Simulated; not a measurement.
Results of a calculation; reference values are marked as such.
Species: Bh4+. Configuration: [Rn] 5f14 6d3. Code: a radial shooting solver on a logarithmic mesh with Libxc functionals. Model: Dirac Kohn-Sham, PBE, spin-unpolarised, spherical densities, point nucleus; open shells fill j = l - 1/2 first.

Unscreened Slater integrals over Kohn-Sham orbitals (eV). Large and small components are both included. Empty in this configuration: 6d5/2.

integral          value
F0(6d3/2,6d3/2)  13.777
F2(6d3/2,6d3/2)  7.4577
F0(6d3/2,5f7/2)  16.933
F2(6d3/2,5f7/2)  5.4529
G3(6d3/2,5f7/2)  1.9611
G5(6d3/2,5f7/2)  1.5397
F0(6d3/2,6p3/2)  15.336
F2(6d3/2,6p3/2)  7.9184
G1(6d3/2,6p3/2)  9.4889
G3(6d3/2,6p3/2)  5.9704
F0(6d3/2,5f5/2)  16.991
F2(6d3/2,5f5/2)  5.3263
G1(6d3/2,5f5/2)  2.1556
G3(6d3/2,5f5/2)  1.8333
F0(6d3/2,6d5/2)  13.434
F2(6d3/2,6d5/2)  7.2606
G2(6d3/2,6d5/2)  7.2323
G4(6d3/2,6d5/2)  4.8808
F0(5f7/2,5f7/2)  29.306
F2(5f7/2,5f7/2)  14.799
F4(5f7/2,5f7/2)  9.7916
F6(5f7/2,5f7/2)  7.2443
F0(5f7/2,6p3/2)  20.854
F2(5f7/2,6p3/2)  8.3878
G2(5f7/2,6p3/2)  4.2644
G4(5f7/2,6p3/2)  3.3408
F0(5f7/2,5f5/2)  29.674
F2(5f7/2,5f5/2)  14.981
F4(5f7/2,5f5/2)  9.9153
G2(5f7/2,5f5/2)  14.944
G4(5f7/2,5f5/2)  9.8949
G6(5f7/2,5f5/2)  7.3232
F0(5f7/2,6d5/2)  16.218
F2(5f7/2,6d5/2)  4.9542
F4(5f7/2,6d5/2)  2.5028
G1(5f7/2,6d5/2)  1.9289
G3(5f7/2,6d5/2)  1.6603
G5(5f7/2,6d5/2)  1.3165
F0(6p3/2,6p3/2)  17.801
F2(6p3/2,6p3/2)  9.7922
F0(6p3/2,5f5/2)  20.965
F2(6p3/2,5f5/2)  8.2564
G2(6p3/2,5f5/2)  4.0065
G4(6p3/2,5f5/2)  3.1704
F0(6p3/2,6d5/2)  14.829
F2(6p3/2,6d5/2)  7.4652
G1(6p3/2,6d5/2)  8.5789
G3(6p3/2,6d5/2)  5.4125
F0(5f5/2,5f5/2)  30.058
F2(5f5/2,5f5/2)  15.185
F4(5f5/2,5f5/2)  10.057
F0(5f5/2,6d5/2)  16.269
F2(5f5/2,6d5/2)  4.8337
F4(5f5/2,6d5/2)  2.4079
G1(5f5/2,6d5/2)  1.7627
G3(5f5/2,6d5/2)  1.5498
G5(5f5/2,6d5/2)  1.2373
F0(6d5/2,6d5/2)  13.123
F2(6d5/2,6d5/2)  7.1153
F4(6d5/2,6d5/2)  4.8004

The run behind this took 0.31 s of wall time on one thread (processor not recorded).
